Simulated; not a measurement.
Job for In(Cl)2(Me)(SH2) (CH5Cl2InS), SMILES S.[CH3][In]([Cl])[Cl] (of its parts, which are bonded in the computed structure), neutral, multiplicity 1, PBE-D3(BJ)/def2-SVP.

Input:
```yaml
crystal:
  periodic: [false, false, false]
  atoms:
    - {symbol: In, position_ang: [0.23405378, 0.20769176, -0.35383864]}
    - {symbol: Cl, position_ang: [0.65052829, 1.83852489, 1.32458715]}
    - {symbol: Cl, position_ang: [1.17256112, -1.90897429, 0.28923300]}
    - {symbol: C, position_ang: [-0.24980371, 0.66303442, -2.40813970]}
    - {symbol: H, position_ang: [0.64439363, 1.06850491, -2.90130349]}
    - {symbol: H, position_ang: [-1.05414052, 1.41095901, -2.42820291]}
    - {symbol: H, position_ang: [-0.56916944, -0.25591001, -2.91811926]}
    - {symbol: S, position_ang: [-2.25003969, -0.74749732, 0.72972917]}
    - {symbol: H, position_ang: [-2.54502293, -1.52597251, -0.33874691]}
    - {symbol: H, position_ang: [-1.43775822, -1.69508684, 1.26269455]}
basis:
  gaussian:
    orbitals: def2-SVP
hamiltonian:
  xc: pbe
  dispersion: d3bj
relax: {f_tol: 0.002, max_steps: 200}
```

Log of the run:

```
WARN dft: RAYON_NUM_THREADS=1 ignored (pool sized by the plan → 1); use --threads N
Functional definition: PBE
integrals: 0.07 GiB planned
1359 factors; their error is unknown
mean field: 0.35 GiB planned
mean field evaluation 1: about -42138.4075 eV, gradient 5.9e1 eV
mean field evaluation 2: about -42119.5438 eV, gradient 8.9e1 eV
mean field evaluation 4: about -42147.3892 eV, gradient 8.7e0 eV
mean field evaluation 8: about -42147.6061 eV, gradient 1.2e-1 eV
mean field evaluation 16: about -42147.5496 eV, gradient 1.8e-4 eV
mean field -42147.54956406 eV, -1548.8938778440 hartree, gradient 7.7e-5 eV, S^2 0.000000; 0 other end points of the search recorded, 0 dependent functions left out
the calculation of the forces begins
reference -42147.54961424 eV, -1548.8938796881 hartree; 41, 41 occupied and 78, 78 virtual orbitals, 1359 factors
relax step   1: F+E_penalty+E_count = -42147.82555877 eV  Δ(F+E_penalty+E_count) = +0.000e0 eV  max|allowed force component| = 3.763e-1 eV/Å  Δτ_max = 0.0000 Å  (27 SCF iters, accepted)
these checks for a lower state are left out or cut short: starts, cluster_reference, orbital_swaps, neighbouring_geometries, increment
integrals: 0.07 GiB planned
1359 factors; their error is unknown
mean field: 0.35 GiB planned
mean field -42147.55450877 eV, -1548.8940595589 hartree, gradient 1.4e-5 eV, S^2 0.000000; 0 other end points of the search recorded, 0 dependent functions left out
the calculation of the forces begins
reference -42147.55455866 eV, -1548.8940613922 hartree; 41, 41 occupied and 78, 78 virtual orbitals, 1359 factors
relax step   2: F+E_penalty+E_count = -42147.83347302 eV  Δ(F+E_penalty+E_count) = -7.914e-3 eV  max|allowed force component| = 1.238e-1 eV/Å  Δτ_max = 0.1266 Å  (28 SCF iters, accepted)
these checks for a lower state are left out or cut short: starts, cluster_reference, orbital_swaps, neighbouring_geometries, increment
integrals: 0.07 GiB planned
1359 factors; their error is unknown
mean field: 0.35 GiB planned
mean field evaluation 32: about -42147.5529 eV, gradient 1.4e-5 eV
mean field -42147.55291282 eV, -1548.8940009087 hartree, gradient 1.4e-5 eV, S^2 0.000000; 0 other end points of the search recorded, 0 dependent functions left out
the calculation of the forces begins
reference -42147.55296268 eV, -1548.8940027410 hartree; 41, 41 occupied and 78, 78 virtual orbitals, 1359 factors
relax step   3: F+E_penalty+E_count = -42147.83281076 eV  Δ(F+E_penalty+E_count) = +6.623e-4 eV  max|allowed force component| = 1.090e-1 eV/Å  Δτ_max = 0.1144 Å  (28 SCF iters, rejected (line search))
these checks for a lower state are left out or cut short: starts, cluster_reference, orbital_swaps, neighbouring_geometries, increment
integrals: 0.07 GiB planned
1359 factors; their error is unknown
mean field: 0.35 GiB planned
mean field -42147.55944379 eV, -1548.8942409173 hartree, gradient 1.4e-5 eV, S^2 0.000000; 0 other end points of the search recorded, 0 dependent functions left out
the calculation of the forces begins
reference -42147.55949369 eV, -1548.8942427511 hartree; 41, 41 occupied and 78, 78 virtual orbitals, 1359 factors
relax step   4: F+E_penalty+E_count = -42147.83779557 eV  Δ(F+E_penalty+E_count) = -4.323e-3 eV  max|allowed force component| = 1.956e-2 eV/Å  Δτ_max = 0.0484 Å  (29 SCF iters, accepted)
these checks for a lower state are left out or cut short: starts, cluster_reference, orbital_swaps, neighbouring_geometries, increment
integrals: 0.07 GiB planned
1359 factors; their error is unknown
mean field: 0.35 GiB planned
mean field -42147.56008857 eV, -1548.8942646125 hartree, gradient 1.5e-5 eV, S^2 0.000000; 0 other end points of the search recorded, 0 dependent functions left out
the calculation of the forces begins
reference -42147.56013845 eV, -1548.8942664458 hartree; 41, 41 occupied and 78, 78 virtual orbitals, 1359 factors
relax step   5: F+E_penalty+E_count = -42147.83834093 eV  Δ(F+E_penalty+E_count) = -5.454e-4 eV  max|allowed force component| = 1.198e-2 eV/Å  Δτ_max = 0.0215 Å  (29 SCF iters, accepted)
these checks for a lower state are left out or cut short: starts, cluster_reference, orbital_swaps, neighbouring_geometries, increment
integrals: 0.07 GiB planned
1359 factors; their error is unknown
mean field: 0.35 GiB planned
mean field -42147.56050000 eV, -1548.8942797324 hartree, gradient 1.5e-5 eV, S^2 0.000000; 0 other end points of the search recorded, 0 dependent functions left out
the calculation of the forces begins
reference -42147.56054994 eV, -1548.8942815675 hartree; 41, 41 occupied and 78, 78 virtual orbitals, 1359 factors
relax step   6: F+E_penalty+E_count = -42147.83846756 eV  Δ(F+E_penalty+E_count) = -1.266e-4 eV  max|allowed force component| = 3.230e-2 eV/Å  Δτ_max = 0.0228 Å  (29 SCF iters, accepted)
these checks for a lower state are left out or cut short: starts, cluster_reference, orbital_swaps, neighbouring_geometries, increment
integrals: 0.07 GiB planned
1359 factors; their error is unknown
mean field: 0.35 GiB planned
mean field -42147.56137491 eV, -1548.8943118846 hartree, gradient 1.5e-5 eV, S^2 0.000000; 0 other end points of the search recorded, 0 dependent functions left out
the calculation of the forces begins
reference -42147.56142486 eV, -1548.8943137202 hartree; 41, 41 occupied and 78, 78 virtual orbitals, 1359 factors
relax step   7: F+E_penalty+E_count = -42147.83904941 eV  Δ(F+E_penalty+E_count) = -5.819e-4 eV  max|allowed force component| = 1.446e-2 eV/Å  Δτ_max = 0.0293 Å  (29 SCF iters, accepted)
these checks for a lower state are left out or cut short: starts, cluster_reference, orbital_swaps, neighbouring_geometries, increment
integrals: 0.07 GiB planned
1359 factors; their error is unknown
mean field: 0.35 GiB planned
mean field evaluation 64: about -42147.5615 eV, gradient 2.2e-5 eV
mean field -42147.56145855 eV, -1548.8943149586 hartree, gradient 1.5e-5 eV, S^2 0.000000; 0 other end points of the search recorded, 0 dependent functions left out
the calculation of the forces begins
reference -42147.56150849 eV, -1548.8943167936 hartree; 41, 41 occupied and 78, 78 virtual orbitals, 1359 factors
relax step   8: F+E_penalty+E_count = -42147.83917071 eV  Δ(F+E_penalty+E_count) = -1.213e-4 eV  max|allowed force component| = 9.174e-3 eV/Å  Δτ_max = 0.0126 Å  (29 SCF iters, accepted)
these checks for a lower state are left out or cut short: starts, cluster_reference, orbital_swaps, neighbouring_geometries, increment
integrals: 0.07 GiB planned
1359 factors; their error is unknown
mean field: 0.35 GiB planned
mean field -42147.56154393 eV, -1548.8943180962 hartree, gradient 1.5e-5 eV, S^2 0.000000; 0 other end points of the search recorded, 0 dependent functions left out
the calculation of the forces begins
reference -42147.56159384 eV, -1548.8943199304 hartree; 41, 41 occupied and 78, 78 virtual orbitals, 1359 factors
relax step   9: F+E_penalty+E_count = -42147.83927867 eV  Δ(F+E_penalty+E_count) = -1.080e-4 eV  max|allowed force component| = 1.734e-2 eV/Å  Δτ_max = 0.0211 Å  (28 SCF iters, accepted)
these checks for a lower state are left out or cut short: starts, cluster_reference, orbital_swaps, neighbouring_geometries, increment
integrals: 0.07 GiB planned
1359 factors; their error is unknown
mean field: 0.35 GiB planned
mean field -42147.55304439 eV, -1548.8940057439 hartree, gradient 1.5e-5 eV, S^2 0.000000; 0 other end points of the search recorded, 0 dependent functions left out
the calculation of the forces begins
reference -42147.55309427 eV, -1548.8940075767 hartree; 41, 41 occupied and 78, 78 virtual orbitals, 1359 factors
relax step  10: F+E_penalty+E_count = -42147.83091545 eV  Δ(F+E_penalty+E_count) = +8.363e-3 eV  max|allowed force component| = 4.081e-1 eV/Å  Δτ_max = 0.0240 Å  (29 SCF iters, rejected (line search))
these checks for a lower state are left out or cut short: starts, cluster_reference, orbital_swaps, neighbouring_geometries, increment
integrals: 0.07 GiB planned
1359 factors; their error is unknown
mean field: 0.35 GiB planned
mean field -42147.56148209 eV, -1548.8943158237 hartree, gradient 2.4e-5 eV, S^2 0.000000; 0 other end points of the search recorded, 0 dependent functions left out
the calculation of the forces begins
reference -42147.56153200 eV, -1548.8943176576 hartree; 41, 41 occupied and 78, 78 virtual orbitals, 1359 factors
relax step  11: F+E_penalty+E_count = -42147.83929056 eV  Δ(F+E_penalty+E_count) = -1.188e-5 eV  max|allowed force component| = 8.002e-3 eV/Å  Δτ_max = 0.0043 Å  (21 SCF iters, accepted)
these checks for a lower state are left out or cut short: starts, cluster_reference, orbital_swaps, neighbouring_geometries, increment
integrals: 0.07 GiB planned
1359 factors; their error is unknown
mean field: 0.35 GiB planned
mean field -42147.56143000 eV, -1548.8943139091 hartree, gradient 1.1e-5 eV, S^2 0.000000; 0 other end points of the search recorded, 0 dependent functions left out
the calculation of the forces begins
reference -42147.56147988 eV, -1548.8943157424 hartree; 41, 41 occupied and 78, 78 virtual orbitals, 1359 factors
relax step  12: F+E_penalty+E_count = -42147.83930783 eV  Δ(F+E_penalty+E_count) = -1.727e-5 eV  max|allowed force component| = 6.749e-3 eV/Å  Δτ_max = 0.0099 Å  (22 SCF iters, accepted)
these checks for a lower state are left out or cut short: starts, cluster_reference, orbital_swaps, neighbouring_geometries, increment
integrals: 0.07 GiB planned
1359 factors; their error is unknown
mean field: 0.35 GiB planned
mean field evaluation 96: about -42147.5615 eV, gradient 2.8e-5 eV
mean field -42147.56151031 eV, -1548.8943168608 hartree, gradient 7.2e-5 eV, S^2 0.000000; 0 other end points of the search recorded, 0 dependent functions left out
the calculation of the forces begins
reference -42147.56156020 eV, -1548.8943186942 hartree; 41, 41 occupied and 78, 78 virtual orbitals, 1359 factors
relax step  13: F+E_penalty+E_count = -42147.83931946 eV  Δ(F+E_penalty+E_count) = -1.163e-5 eV  max|allowed force component| = 2.949e-3 eV/Å  Δτ_max = 0.0024 Å  (19 SCF iters, accepted)
these checks for a lower state are left out or cut short: starts, cluster_reference, orbital_swaps, neighbouring_geometries, increment
integrals: 0.07 GiB planned
1359 factors; their error is unknown
mean field: 0.35 GiB planned
mean field -42147.56150218 eV, -1548.8943165619 hartree, gradient 2.3e-5 eV, S^2 0.000000; 0 other end points of the search recorded, 0 dependent functions left out
the calculation of the forces begins
reference -42147.56155207 eV, -1548.8943183952 hartree; 41, 41 occupied and 78, 78 virtual orbitals, 1359 factors
relax step  14: F+E_penalty+E_count = -42147.83932257 eV  Δ(F+E_penalty+E_count) = -3.104e-6 eV  max|allowed force component| = 1.197e-3 eV/Å  Δτ_max = 0.0021 Å  (20 SCF iters, accepted)
integrals: 0.07 GiB planned
1359 factors; their error is unknown
mean field: 0.35 GiB planned
mean field -42147.56150218 eV, -1548.8943165619 hartree, gradient 2.3e-5 eV, S^2 0.000000; 1 other end points of the search recorded, 0 dependent functions left out
the calculation of the forces begins
reference -42147.56155207 eV, -1548.8943183952 hartree; 41, 41 occupied and 78, 78 virtual orbitals, 1359 factors
Total energy: -42147.83937246 eV, -1548.9045281061 hartree
Atom 0 at     0.184445     0.231118    -0.331099 Å, force     0.000164     0.001197    -0.000611 eV/Å
Atom 1 at     0.653735     1.868178     1.330012 Å, force    -0.000062    -0.000222    -0.000454 eV/Å
Atom 2 at     1.092796    -1.911640     0.339535 Å, force    -0.000004    -0.000596     0.000241 eV/Å
Atom 3 at    -0.255148     0.653816    -2.403266 Å, force    -0.000110    -0.000356     0.000966 eV/Å
Atom 4 at     0.661043     1.046035    -2.883077 Å, force     0.000087    -0.000113    -0.000040 eV/Å
Atom 5 at    -1.057693     1.413007    -2.450951 Å, force    -0.000041     0.000005     0.000015 eV/Å
Atom 6 at    -0.571816    -0.279046    -2.905233 Å, force    -0.000031     0.000232    -0.000018 eV/Å
Atom 7 at    -2.237160    -0.777248     0.784783 Å, force    -0.000457    -0.000037     0.000204 eV/Å
Atom 8 at    -2.577801    -1.464957    -0.342823 Å, force     0.000307    -0.000018    -0.000200 eV/Å
Atom 9 at    -1.296798    -1.723989     1.120011 Å, force     0.000147    -0.000092    -0.000102 eV/Å
Dipole moment:    -0.745074    -0.226506    -0.589633 e Å
```

Self-consistency was reached.

Cost: about 40 core-seconds (a rough figure).
